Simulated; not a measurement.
Input (RI-MP2/aug-cc-pVQZ):
A basis named .json is the Basis Set Exchange file of that set.

Input:
```yaml
crystal:
  periodic: [false, false, false]
  atoms:
    - {symbol: C, position_ang: [1.57040445, -0.04344652, -0.03036290]}
    - {symbol: C, position_ang: [0.10254150, 0.01244007, 0.02963912]}
    - {symbol: C, position_ang: [-0.99963939, 0.60743053, 0.41802307]}
    - {symbol: C, position_ang: [-1.14161655, -0.63894360, -0.32741303]}
    - {symbol: H, position_ang: [1.92022337, -0.98806657, 0.39556240]}
    - {symbol: H, position_ang: [1.90552433, -0.02517291, -1.07068165]}
    - {symbol: H, position_ang: [2.03366708, 0.78345207, 0.50775717]}
    - {symbol: H, position_ang: [-1.47187100, 1.42186046, 0.93870261]}
    - {symbol: H, position_ang: [-1.57768374, -0.81695595, -1.31065798]}
basis:
  gaussian:
    orbitals: aug-cc-pVQZ
    fitting: {mean_field: def2-universal-jkfit, correlation: aug-cc-pVQZ-RIFIT.json}
magnetization: {spin_polarized: true, initial_magnetization: 1}
correlation: {method: mp2, electrons: outside_noble_gas}
```

Output:

```
Functional definition: HF
integrals: 1.12 GiB planned
390 factors; integrals over basis functions are off by at most 3.9e0 eV
mean field: 2.59 GiB planned
mean field evaluation 1: about -4195.2135 eV, gradient 2.5e1 eV
mean field evaluation 2: about -4198.2077 eV, gradient 9.6e0 eV
mean field evaluation 4: about -4198.7902 eV, gradient 1.1e0 eV
mean field evaluation 8: about -4198.8197 eV, gradient 3.9e-2 eV
mean field evaluation 16: about -4196.8994 eV, gradient 8.9e0 eV
mean field -4198.81974324 eV, -154.3037795018 hartree, gradient 7.9e-6 eV, S^2 0.778201; 3 other end points of the search recorded, 0 dependent functions left out
4 core orbitals not correlated
1072 factors; their error is unknown
reference -4198.81974324 eV, -154.3037795018 hartree; 11, 10 occupied and 535, 536 virtual orbitals, 1072 factors
second order -18.10371058 eV of doubles, -0.00000000 eV of singles
Total energy: -4216.92345382 eV, -154.9690785947 hartree
```

It need not be the lowest isomer of its formula.
